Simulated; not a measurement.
Born–Oppenheimer molecular dynamics of CH$_{2}$BOSi (6 atoms, charge 0, multiplicity 2). It starts from a relaxed structure.

Theory: UKS B3LYP-D4/def2-SVP.

```yaml
ensemble: NVE (velocity Verlet)
time_step: 1 fs
steps_asked: 175
starting_velocities_drawn_for: 200 K
seed: 781295
```

Frames 10 fs apart, positions in Å, forces in eV/Å.

Velocities at 20.0 fs (Å/ps):

```
B -0.43 0.57 -2.84
C -0.69 1.40 -1.91
O 0.49 0.20 5.03
Si 0.07 -0.45 -0.59
H 1.41 -3.27 -13.74
H 1.82 -10.21 3.60
```

```xyz
6
Properties=species:S:1:pos:R:3:forces:R:3 time_fs=20.0 energy_less_start_eV=0.057 T=92
B 0.826 -2.235 1.431 0.12 -0.32 0.36
C 0.394 -1.399 0.461 0.23 -0.31 0.55
O 0.030 -0.624 -0.458 -0.69 1.53 -0.97
Si -0.729 0.979 -0.452 0.04 -1.07 0.61
H -0.328 1.542 -1.733 0.23 0.22 -0.55
H -0.233 1.746 0.732 0.07 -0.04 -0.01
6
Properties=species:S:1:pos:R:3:forces:R:3 time_fs=30.0 energy_less_start_eV=0.023 T=156
B 0.829 -2.247 1.423 0.15 -0.36 0.37
C 0.397 -1.400 0.468 -0.29 0.75 -0.59
O 0.014 -0.578 -0.443 0.11 -0.57 0.07
Si -0.725 0.963 -0.459 0.09 -0.09 0.27
H -0.300 1.494 -1.781 0.01 0.13 0.01
H -0.182 1.667 0.750 -0.08 0.14 -0.14
6
Properties=species:S:1:pos:R:3:forces:R:3 time_fs=40.0 energy_less_start_eV=0.074 T=60
B 0.835 -2.270 1.426 -0.44 0.88 -0.95
C 0.395 -1.379 0.467 0.33 -0.63 0.75
O 0.001 -0.554 -0.438 0.58 -1.43 0.15
Si -0.720 0.946 -0.460 -0.13 1.37 -0.58
H -0.264 1.536 -1.798 -0.27 -0.25 0.56
H -0.174 1.717 0.698 -0.08 0.06 0.07
6
Properties=species:S:1:pos:R:3:forces:R:3 time_fs=50.0 energy_less_start_eV=0.064 T=77
B 0.821 -2.256 1.387 0.62 -1.25 1.34
C 0.402 -1.372 0.490 -0.28 0.49 -0.43
O 0.015 -0.600 -0.427 -0.37 1.04 -0.94
Si -0.721 0.960 -0.463 -0.20 -0.31 0.49
H -0.325 1.535 -1.742 0.17 0.11 -0.58
H -0.246 1.803 0.672 0.06 -0.09 0.13
6
Properties=species:S:1:pos:R:3:forces:R:3 time_fs=60.0 energy_less_start_eV=0.036 T=131
B 0.837 -2.302 1.414 -0.26 0.64 -0.54
C 0.403 -1.359 0.512 0.01 -0.21 0.01
O 0.014 -0.601 -0.461 0.08 0.10 0.61
Si -0.726 0.975 -0.463 0.00 -0.51 0.14
H -0.346 1.490 -1.800 0.08 0.13 -0.04
H -0.269 1.795 0.714 0.09 -0.15 -0.17
6
Properties=species:S:1:pos:R:3:forces:R:3 time_fs=70.0 energy_less_start_eV=0.058 T=90
B 0.840 -2.310 1.413 -0.28 0.68 -0.56
C 0.401 -1.354 0.526 -0.19 0.20 -0.55
O 0.016 -0.593 -0.466 0.28 -0.57 1.08
Si -0.731 0.973 -0.463 0.33 -0.26 -0.64
H -0.319 1.517 -1.835 -0.18 -0.16 0.65
H -0.187 1.723 0.705 0.04 0.10 0.02
6
Properties=species:S:1:pos:R:3:forces:R:3 time_fs=80.0 energy_less_start_eV=0.072 T=62
B 0.823 -2.270 1.373 0.46 -0.93 1.03
C 0.390 -1.344 0.512 0.01 -0.11 0.15
O 0.026 -0.601 -0.428 -0.58 1.14 -1.38
Si -0.729 0.957 -0.466 0.09 -0.25 0.60
H -0.322 1.560 -1.736 0.11 0.05 -0.55
H -0.104 1.698 0.665 -0.10 0.10 0.16
6
Properties=species:S:1:pos:R:3:forces:R:3 time_fs=90.0 energy_less_start_eV=0.036 T=132
B 0.832 -2.283 1.395 -0.26 0.51 -0.43
C 0.380 -1.343 0.506 0.32 -0.55 0.41
O 0.014 -0.567 -0.446 0.31 -0.89 0.00
Si -0.720 0.943 -0.461 -0.15 1.02 0.33
H -0.331 1.516 -1.773 -0.02 0.02 -0.14
H -0.131 1.730 0.689 -0.20 -0.11 -0.17
6
Properties=species:S:1:pos:R:3:forces:R:3 time_fs=100.0 energy_less_start_eV=0.051 T=104
B 0.832 -2.278 1.405 -0.08 0.09 -0.03
C 0.384 -1.361 0.508 -0.15 0.52 -0.75
O 0.016 -0.576 -0.465 0.41 -0.93 0.92
Si -0.717 0.955 -0.452 -0.29 0.27 -0.88
H -0.377 1.458 -1.854 -0.09 -0.03 0.68
H -0.251 1.765 0.702 0.19 0.09 0.06
6
Properties=species:S:1:pos:R:3:forces:R:3 time_fs=110.0 energy_less_start_eV=0.071 T=65
B 0.822 -2.257 1.406 0.13 -0.29 0.37
C 0.390 -1.368 0.485 0.44 -0.82 0.97
O 0.034 -0.621 -0.452 -0.80 1.91 -1.30
Si -0.725 0.972 -0.453 -0.18 -0.93 0.22
H -0.398 1.508 -1.775 0.21 0.15 -0.38
H -0.254 1.804 0.684 0.21 -0.02 0.12
6
Properties=species:S:1:pos:R:3:forces:R:3 time_fs=120.0 energy_less_start_eV=0.044 T=117
B 0.824 -2.267 1.443 -0.10 0.23 -0.24
C 0.408 -1.393 0.483 -0.39 0.78 -0.84
O 0.022 -0.593 -0.477 0.28 -0.64 0.97
Si -0.734 0.969 -0.453 0.49 -0.07 0.53
H -0.329 1.578 -1.742 -0.03 -0.04 -0.25
H -0.117 1.768 0.684 -0.25 -0.26 -0.18
6
Properties=species:S:1:pos:R:3:forces:R:3 time_fs=130.0 energy_less_start_eV=0.046 T=112
B 0.815 -2.249 1.452 -0.30 0.69 -0.80
C 0.411 -1.389 0.453 0.11 -0.36 0.55
O 0.018 -0.584 -0.467 0.14 -0.53 0.05
Si -0.731 0.960 -0.448 0.34 0.22 -0.50
H -0.309 1.565 -1.790 -0.23 -0.26 0.53
H -0.086 1.642 0.704 -0.06 0.24 0.17
```

Of the whole run (175 fs, mean temperature of the second half 103 K): The conserved energy stayed within 0.21 meV per atom of its start (net change 0.12 meV per atom), so the integration is sound. Over the second half the temperature averaged 0.51 of the 200 K drawn at the start: a run that starts near a minimum puts about half its kinetic energy into the potential. A run of 0.17 ps of so small a system gives no equilibrium averages.

Time of the run: 25 min on 2 threads of Arm Neoverse N1, on a shared host, peak memory 0.19 GiB.
